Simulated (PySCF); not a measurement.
PySCF input file for Ga(Me)(NH2) (CH5GaN), SMILES [Ga]([CH3])[NH2], multiplicity 2, PBE/def2-TZVPD. Geometry optimised at PBE0-D3(BJ)/def2-SVP. The spin state was assumed, not searched. The isomer is the one that the SMILES or the coordinates give; other isomers of the formula were not compared. Other conformers were not sampled.

```python
import numpy as np
from pyscf import gto, scf, dft, lo
from pyscf.data import radii
from pyscf.prop.polarizability import uks as pol

mol = gto.M(
    atom='''
    Ga    0.38818727    0.04507910    0.00000000
    C    -0.56712761   -1.70716171   -0.00000000
    H    -0.28909358   -2.28922894   -0.89112780
    H    -1.65538960   -1.53676520    0.00000001
    H    -0.28909357   -2.28922894    0.89112780
    N    -0.63876035    1.55752309   -0.00000000
    H    -1.65430805    1.55647344    0.00000000
    H    -0.27183244    2.50160627    0.00000000
    ''',
    basis='def2-TZVPD',
    charge=0,
    spin=1,
    max_memory=1600,
    verbose=4,
)
mf = dft.UKS(mol, xc='pbe').density_fit(auxbasis='def2-universal-jkfit')
mf.grids.level = 3
mf.conv_tol = 1e-10
mf.max_cycle = 100
mf.kernel()
fine, coarse = mf.grids, dft.Grids(mol).set(level=1).build(with_non0tab=True)
for _ in range(3):  # follow internal instabilities
    mf.grids = coarse
    mo, _, stable, _ = mf.stability(return_status=True, nroots=4)
    mf.grids = fine
    if stable:
        break
    mf.kernel(mf.make_rdm1(mo, mf.mo_occ))
mf.analyze()

# [left out here: the lines that compute and print the populations, bond orders and multipoles]
```

Program output:

```
[...]
spin_pop of  4 H 2s        0.00049
spin_pop of  4 H 3s        0.00004
spin_pop of  4 H 2px       0.00009
spin_pop of  4 H 2py       0.00000
spin_pop of  4 H 2pz       0.00000
spin_pop of  4 H 3px       0.00011
spin_pop of  4 H 3py       0.00001
spin_pop of  4 H 3pz       0.00003
spin_pop of  5 N 1s        0.00000
spin_pop of  5 N 2s        0.01499
spin_pop of  5 N 3s        0.00002
spin_pop of  5 N 4s        0.00097
spin_pop of  5 N 5s        0.00105
spin_pop of  5 N 6s        0.00026
spin_pop of  5 N 2px       0.01247
spin_pop of  5 N 2py       0.01389
spin_pop of  5 N 2pz      -0.01587
spin_pop of  5 N 3px       0.00024
spin_pop of  5 N 3py      -0.00003
spin_pop of  5 N 3pz      -0.00057
spin_pop of  5 N 4px       0.00009
spin_pop of  5 N 4py       0.00003
spin_pop of  5 N 4pz      -0.00002
spin_pop of  5 N 3dxy      0.00001
spin_pop of  5 N 3dyz     -0.00000
spin_pop of  5 N 3dz^2     0.00008
spin_pop of  5 N 3dxz     -0.00001
spin_pop of  5 N 3dx2-y2   -0.00000
spin_pop of  5 N 4dxy      0.00000
spin_pop of  5 N 4dyz      0.00001
spin_pop of  5 N 4dz^2     0.00005
spin_pop of  5 N 4dxz      0.00000
spin_pop of  5 N 4dx2-y2    0.00001
spin_pop of  5 N 5dxy     -0.00001
spin_pop of  5 N 5dyz      0.00001
spin_pop of  5 N 5dz^2     0.00001
spin_pop of  5 N 5dxz     -0.00002
spin_pop of  5 N 5dx2-y2    0.00001
spin_pop of  5 N 4f-3      0.00000
spin_pop of  5 N 4f-2      0.00000
spin_pop of  5 N 4f-1      0.00001
spin_pop of  5 N 4f+0      0.00000
spin_pop of  5 N 4f+1      0.00001
spin_pop of  5 N 4f+2      0.00000
spin_pop of  5 N 4f+3      0.00003
spin_pop of  6 H 1s        0.02589
spin_pop of  6 H 2s        0.00111
spin_pop of  6 H 3s        0.00011
spin_pop of  6 H 2px       0.00007
spin_pop of  6 H 2py       0.00000
spin_pop of  6 H 2pz      -0.00014
spin_pop of  6 H 3px       0.00030
spin_pop of  6 H 3py       0.00007
spin_pop of  6 H 3pz      -0.00014
spin_pop of  7 H 1s       -0.00182
spin_pop of  7 H 2s        0.00009
spin_pop of  7 H 3s        0.00002
spin_pop of  7 H 2px       0.00006
spin_pop of  7 H 2py       0.00002
spin_pop of  7 H 2pz      -0.00015
spin_pop of  7 H 3px       0.00009
spin_pop of  7 H 3py       0.00000
spin_pop of  7 H 3pz      -0.00009
 ** Mulliken Spin Density (per atom)  **
spin density of  0 Ga =      0.77089
spin density of  1 C =      0.15962
spin density of  2 H =     -0.00235
spin density of  3 H =      0.02093
spin density of  4 H =     -0.00235
spin density of  5 N =      0.02777
spin density of  6 H =      0.02727
spin density of  7 H =     -0.00178
 ** Mulliken pop alpha/beta on meta-lowdin orthogonal AOs **
 ** Mulliken pop       alpha | beta **
pop of  0 Ga 1s        0.99999 | 0.99999
pop of  0 Ga 2s        0.99981 | 0.99978
pop of  0 Ga 3s        0.99918 | 0.99783
pop of  0 Ga 4s        0.78131 | 0.49821
pop of  0 Ga 5s        0.00586 | 0.00151
pop of  0 Ga 6s        0.00080 | 0.00046
pop of  0 Ga 7s        0.00060 | 0.00017
pop of  0 Ga 2px       0.99998 | 0.99998
pop of  0 Ga 2py       0.99998 | 0.99998
pop of  0 Ga 2pz       0.99998 | 0.99998
pop of  0 Ga 3px       0.99993 | 0.99991
pop of  0 Ga 3py       0.99991 | 0.99992
pop of  0 Ga 3pz       0.99991 | 0.99992
pop of  0 Ga 4px       0.50143 | 0.05713
pop of  0 Ga 4py       0.25638 | 0.23972
pop of  0 Ga 4pz       0.15842 | 0.14023
pop of  0 Ga 5px       0.00099 | 0.00097
pop of  0 Ga 5py       0.00350 | 0.00348
pop of  0 Ga 5pz       0.00044 | 0.00041
pop of  0 Ga 6px       0.00006 | 0.00004
pop of  0 Ga 6py       0.00007 | 0.00008
pop of  0 Ga 6pz       0.00005 | 0.00005
pop of  0 Ga 3dxy      0.99806 | 0.99868
pop of  0 Ga 3dyz      0.99918 | 0.99929
pop of  0 Ga 3dz^2     0.99870 | 0.99831
pop of  0 Ga 3dxz      0.99914 | 0.99948
pop of  0 Ga 3dx2-y2    0.99867 | 0.99859
pop of  0 Ga 4dxy      0.00079 | 0.00094
pop of  0 Ga 4dyz      0.00141 | 0.00122
pop of  0 Ga 4dz^2     0.00081 | 0.00033
pop of  0 Ga 4dxz      0.00078 | 0.00097
pop of  0 Ga 4dx2-y2    0.00138 | 0.00036
pop of  0 Ga 5dxy      0.00040 | 0.00052
pop of  0 Ga 5dyz      0.00161 | 0.00145
pop of  0 Ga 5dz^2     0.00057 | 0.00024
pop of  0 Ga 5dxz      0.00094 | 0.00137
pop of  0 Ga 5dx2-y2    0.00117 | 0.00020
pop of  0 Ga 6dxy      0.00019 | 0.00015
pop of  0 Ga 6dyz      0.00020 | 0.00019
pop of  0 Ga 6dz^2     0.00012 | 0.00004
pop of  0 Ga 6dxz      0.00015 | 0.00014
pop of  0 Ga 6dx2-y2    0.00028 | 0.00018
pop of  0 Ga 7dxy      0.00018 | 0.00016
pop of  0 Ga 7dyz      0.00042 | 0.00045
pop of  0 Ga 7dz^2     0.00009 | 0.00005
pop of  0 Ga 7dxz      0.00024 | 0.00024
pop of  0 Ga 7dx2-y2    0.00013 | 0.00005
pop of  0 Ga 4f-3      0.00002 | 0.00006
pop of  0 Ga 4f-2      0.00006 | 0.00009
pop of  0 Ga 4f-1      0.00003 | 0.00002
pop of  0 Ga 4f+0      0.00017 | 0.00013
pop of  0 Ga 4f+1      0.00011 | 0.00004
pop of  0 Ga 4f+2      0.00003 | 0.00005
pop of  0 Ga 4f+3      0.00016 | 0.00014
pop of  1 C 1s        0.99992 | 0.99993
pop of  1 C 2s        0.55600 | 0.53250
pop of  1 C 3s        0.00105 | 0.00073
pop of  1 C 4s        0.00262 | 0.00100
pop of  1 C 5s        0.00113 | 0.00015
pop of  1 C 6s        0.00034 | 0.00005
pop of  1 C 2px       0.58567 | 0.54368
pop of  1 C 2py       0.63756 | 0.55218
pop of  1 C 2pz       0.56613 | 0.56138
pop of  1 C 3px       0.00072 | 0.00040
pop of  1 C 3py       0.00073 | 0.00069
pop of  1 C 3pz       0.00043 | 0.00038
pop of  1 C 4px       0.00018 | 0.00007
pop of  1 C 4py       0.00006 | 0.00003
pop of  1 C 4pz       0.00005 | 0.00005
pop of  1 C 3dxy      0.00022 | 0.00018
pop of  1 C 3dyz      0.00028 | 0.00030
pop of  1 C 3dz^2     0.00032 | 0.00029
pop of  1 C 3dxz      0.00019 | 0.00017
pop of  1 C 3dx2-y2    0.00025 | 0.00024
pop of  1 C 4dxy      0.00006 | 0.00007
pop of  1 C 4dyz      0.00021 | 0.00024
pop of  1 C 4dz^2     0.00012 | 0.00011
pop of  1 C 4dxz      0.00007 | 0.00006
pop of  1 C 4dx2-y2    0.00018 | 0.00020
pop of  1 C 5dxy      0.00004 | 0.00004
pop of  1 C 5dyz      0.00004 | 0.00004
pop of  1 C 5dz^2     0.00007 | 0.00005
pop of  1 C 5dxz      0.00011 | 0.00012
pop of  1 C 5dx2-y2    0.00006 | 0.00003
pop of  1 C 4f-3      0.00004 | 0.00003
pop of  1 C 4f-2      0.00001 | 0.00001
pop of  1 C 4f-1      0.00046 | 0.00042
pop of  1 C 4f+0      0.00000 | 0.00000
pop of  1 C 4f+1      0.00019 | 0.00016
pop of  1 C 4f+2      0.00001 | 0.00001
pop of  1 C 4f+3      0.00031 | 0.00025
pop of  2 H 1s        0.42751 | 0.43063
pop of  2 H 2s        0.00202 | 0.00154
pop of  2 H 3s        0.00116 | 0.00112
pop of  2 H 2px       0.00013 | 0.00004
pop of  2 H 2py       0.00027 | 0.00027
pop of  2 H 2pz       0.00018 | 0.00018
pop of  2 H 3px       0.00024 | 0.00013
pop of  2 H 3py       0.00010 | 0.00010
pop of  2 H 3pz       0.00012 | 0.00009
pop of  3 H 1s        0.44210 | 0.42329
pop of  3 H 2s        0.00299 | 0.00141
pop of  3 H 3s        0.00123 | 0.00111
pop of  3 H 2px       0.00043 | 0.00034
pop of  3 H 2py       0.00023 | 0.00015
pop of  3 H 2pz       0.00000 | 0.00000
pop of  3 H 3px       0.00022 | 0.00001
pop of  3 H 3py       0.00019 | 0.00016
pop of  3 H 3pz       0.00012 | 0.00011
pop of  4 H 1s        0.42751 | 0.43063
pop of  4 H 2s        0.00202 | 0.00154
pop of  4 H 3s        0.00116 | 0.00112
pop of  4 H 2px       0.00013 | 0.00004
pop of  4 H 2py       0.00027 | 0.00027
pop of  4 H 2pz       0.00018 | 0.00018
pop of  4 H 3px       0.00024 | 0.00013
pop of  4 H 3py       0.00010 | 0.00010
pop of  4 H 3pz       0.00012 | 0.00009
pop of  5 N 1s        0.99995 | 0.99995
pop of  5 N 2s        0.67843 | 0.66345
pop of  5 N 3s        0.00058 | 0.00056
pop of  5 N 4s        0.00209 | 0.00112
pop of  5 N 5s        0.00155 | 0.00050
pop of  5 N 6s        0.00033 | 0.00007
pop of  5 N 2px       0.63253 | 0.62005
pop of  5 N 2py       0.66075 | 0.64685
pop of  5 N 2pz       0.83834 | 0.85421
pop of  5 N 3px       0.00077 | 0.00054
pop of  5 N 3py       0.00065 | 0.00068
pop of  5 N 3pz       0.00677 | 0.00734
pop of  5 N 4px       0.00020 | 0.00011
pop of  5 N 4py       0.00016 | 0.00012
pop of  5 N 4pz       0.00018 | 0.00020
pop of  5 N 3dxy      0.00017 | 0.00015
pop of  5 N 3dyz      0.00012 | 0.00013
pop of  5 N 3dz^2     0.00120 | 0.00112
pop of  5 N 3dxz      0.00007 | 0.00007
pop of  5 N 3dx2-y2    0.00040 | 0.00040
pop of  5 N 4dxy      0.00010 | 0.00010
pop of  5 N 4dyz      0.00011 | 0.00010
pop of  5 N 4dz^2     0.00013 | 0.00007
pop of  5 N 4dxz      0.00006 | 0.00006
pop of  5 N 4dx2-y2    0.00026 | 0.00025
pop of  5 N 5dxy      0.00017 | 0.00018
pop of  5 N 5dyz      0.00027 | 0.00025
pop of  5 N 5dz^2     0.00013 | 0.00012
pop of  5 N 5dxz      0.00012 | 0.00014
pop of  5 N 5dx2-y2    0.00028 | 0.00027
pop of  5 N 4f-3      0.00003 | 0.00003
pop of  5 N 4f-2      0.00000 | 0.00000
pop of  5 N 4f-1      0.00018 | 0.00016
pop of  5 N 4f+0      0.00017 | 0.00017
pop of  5 N 4f+1      0.00017 | 0.00016
pop of  5 N 4f+2      0.00000 | 0.00000
pop of  5 N 4f+3      0.00039 | 0.00036
pop of  6 H 1s        0.39484 | 0.36895
pop of  6 H 2s        0.00293 | 0.00182
pop of  6 H 3s        0.00190 | 0.00179
pop of  6 H 2px       0.00045 | 0.00038
pop of  6 H 2py       0.00018 | 0.00018
pop of  6 H 2pz       0.00263 | 0.00277
pop of  6 H 3px       0.00035 | 0.00004
pop of  6 H 3py       0.00031 | 0.00024
pop of  6 H 3pz       0.00108 | 0.00122
pop of  7 H 1s        0.37737 | 0.37918
pop of  7 H 2s        0.00207 | 0.00198
pop of  7 H 3s        0.00185 | 0.00183
pop of  7 H 2px       0.00018 | 0.00012
pop of  7 H 2py       0.00040 | 0.00038
pop of  7 H 2pz       0.00258 | 0.00272
pop of  7 H 3px       0.00033 | 0.00024
pop of  7 H 3py       0.00006 | 0.00006
pop of  7 H 3pz       0.00111 | 0.00119
In total            25.00000 | 24.00000
 [note: PySCF takes these on meta-Lowdin orbitals]
 ** Mulliken atomic charges   ( Nelec_alpha | Nelec_beta ) **
charge of  0Ga =      0.34137  (    15.71476     14.94387 )
charge of  1C =     -0.55209  (     3.35585      3.19623 )
charge of  2H =      0.13417  (     0.43174      0.43409 )
charge of  3H =      0.12592  (     0.44751      0.42658 )
charge of  4H =      0.13417  (     0.43174      0.43409 )
charge of  5N =     -0.62784  (     3.82780      3.80004 )
charge of  6H =      0.21795  (     0.40466      0.37739 )
charge of  7H =      0.22635  (     0.38593      0.38772 )
Dipole moment(X, Y, Z, Debye): -0.72572,  0.09521,  0.00000
Mulliken charges [-0.0132 -0.712   0.2112  0.2066  0.2112 -0.261   0.1885  0.1688] spin [ 0.7647  0.189  -0.0114  0.0172 -0.0114  0.0306  0.0189  0.0022]
lowdin charges [ 0.551  -0.2946 -0.0142 -0.0036 -0.0142 -0.1679 -0.0203 -0.0364] spin [0.659  0.1949 0.0018 0.0137 0.0018 0.1085 0.0105 0.0098]
meta_lowdin charges [ 0.3414 -0.5521  0.1342  0.1259  0.1342 -0.6278  0.218   0.2264] spin [ 0.7709  0.1596 -0.0023  0.0209 -0.0023  0.0278  0.0273 -0.0018]
bond order Ga1-C2: Mayer 0.868, Wiberg (Lowdin) 1.130
bond order Ga1-H3: Mayer 0.051, Wiberg (Lowdin) 0.167
bond order C2-H3: Mayer 0.979, Wiberg (Lowdin) 1.001
bond order Ga1-H4: Mayer 0.087, Wiberg (Lowdin) 0.158
bond order C2-H4: Mayer 0.938, Wiberg (Lowdin) 0.991
bond order H3-H4: Mayer 0.042, Wiberg (Lowdin) 0.138
bond order Ga1-H5: Mayer 0.051, Wiberg (Lowdin) 0.167
bond order C2-H5: Mayer 0.979, Wiberg (Lowdin) 1.001
bond order H3-H5: Mayer 0.036, Wiberg (Lowdin) 0.141
bond order H4-H5: Mayer 0.042, Wiberg (Lowdin) 0.138
bond order Ga1-N6: Mayer 1.280, Wiberg (Lowdin) 1.500
bond order C2-N6: Mayer 0.086, Wiberg (Lowdin) 0.233
bond order Ga1-H7: Mayer 0.007, Wiberg (Lowdin) 0.175
bond order N6-H7: Mayer 0.990, Wiberg (Lowdin) 1.174
bond order Ga1-H8: Mayer 0.007, Wiberg (Lowdin) 0.190
bond order N6-H8: Mayer 1.003, Wiberg (Lowdin) 1.189
bond order H7-H8: Mayer -0.004, Wiberg (Lowdin) 0.144
dipole / D [-0.7257  0.0952  0.    ] traceless quadrupole (Buckingham) / D A [[-0.4281 -1.0694 -0.    ]
 [-1.0694  1.7342  0.    ]
 [-0.      0.     -1.3061]]
ESP charges [ 0.1103 -0.0382  0.0067  0.0516  0.0067 -0.6933  0.2866  0.2695]
Isotropic polarizability 65.2099159306
Polarizability anisotropy 21.6588223092
 [note: in bohr^3; PySCF takes this anisotropy from the diagonal elements only, leaving out the xy element of 2.015]
```

The run converged.
